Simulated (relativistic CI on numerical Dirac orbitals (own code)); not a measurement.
## Th XLVIII: q coefficients and field-shift factors

Calculated at this level of theory: Dirac-Coulomb-Breit CI, KLI orbitals optimised for each configuration, derivatives by finite differences, unscaled Slater integrals, QED left out (own radial code, finite nucleus).

CI space (outside the closed core [Ar] 3d10): 4s2 4p6 4d7, 4s2 4p6 4d6 4f, 4s2 4p5 4d8, 4s2 4p4 4d9, 4s 4p6 4d8, 4p6 4d9, 4s 4p5 4d9, 4s2 4p6 4d6 5s. Levels of other configurations are missing.

With x = (α/α₀)² − 1 an excitation energy changes as ω = ω₀ + qx; K = 2q/ω₀ is the relative enhancement. Terms are leading LS components, so labels can repeat. The field-shift factor is F = δν/δ⟨r²⟩ for the transition from the lowest level.

Lowest level 4s2 4p6 4d7 4F_9/2.

```tsv
Level	ω₀ (cm⁻¹)	q (cm⁻¹)	K	F (GHz/fm²)
4s2 4p6 4d7 2P_3/2	48617	2729	0.112	-2.05
4s2 4p6 4d7 2D_5/2	80659	8463	0.21	0.535
4s2 4p6 4d7 4F_7/2	383730	413000	2.15	27.2
4s2 4p6 4d7 4F_9/2	415401	407900	1.96	27.4
4s2 4p6 4d7 4P_3/2	422854	414700	1.96	27.3
4s2 4p6 4d7 4P_5/2	433545	417500	1.93	27.6
4s2 4p6 4d7 2P_1/2	437335	413700	1.89	25.1
4s2 4p6 4d7 2H_11/2	454669	408000	1.79	28.6
4s2 4p6 4d7 2F_7/2	479922	415400	1.73	27.6
4s2 4p6 4d7 2F_5/2	494140	408300	1.65	27.5
4s2 4p6 4d7 2D_3/2	569445	415300	1.46	29
4s2 4p6 4d7 4F_5/2	798406	822500	2.06	53.9
4s2 4p6 4d7 4P_3/2	814570	826200	2.03	53.1
4s2 4p6 4d7 4P_1/2	838771	827000	1.97	51.9
4s2 4p6 4d7 2H_9/2	842656	821400	1.95	55.4
4s2 4p6 4d7 2G_7/2	851442	818000	1.92	53.9
4s2 4p6 4d7 2D_5/2	952257	824400	1.73	55.1
4s2 4p6 4d7 2D_3/2	1241321	1.237e+06	1.99	79.9
4s2 4p6 4d6 4f 4G°_9/2	2138492	32530	0.0304	72.7
4s2 4p6 4d6 4f 4F°_7/2	2160909	54740	0.0507	73
4s2 4p6 4d6 4f 4H°_11/2	2165876	28240	0.0261	74
4s2 4p6 4d6 4f 4D°_5/2	2181278	44730	0.041	73.1
4s2 4p6 4d6 4f 4D°_1/2	2187361	48530	0.0444	73.3
```

At this charge energies of transitions that change n are usually good to better than 1 %, and those within a shell (Δn = 0) to a few per cent.
